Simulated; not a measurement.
Results of a calculation; reference values are marked as such.
Correlation energies from several functionals, in hartree. Species: Ac3+ [Rn]; Rn3+ [Hg] 6p3. Level of theory: non-relativistic Kohn-Sham, exchange-only LDA, spin-polarised, spherical densities, point nucleus (a radial shooting solver on a logarithmic mesh with Libxc functionals). Every spin shell is full or empty, so the densities are truly spherical. Functionals are evaluated on that one density, not self-consistently.

\begin{tabular}{lrr}
functional & Ac3+ & Rn3+ \\ \hline
PW92 & -9.1849 & -8.8231 \\
VWN5 & -9.2211 & -8.8590 \\
PBEsol & -6.0635 & -5.8103 \\
AM05 & -8.6705 & -8.3282 \\
TPSS & -5.4207 & -5.1885 \\
SCAN & -5.4479 & -5.2230 \\
r2SCAN & -5.4692 & -5.2417 \\
Tao-Mo & -5.3068 & -5.0802 \\
\end{tabular}

Timing: two timed runs behind this took 0.24 s of wall time each, on one thread (processor not recorded).
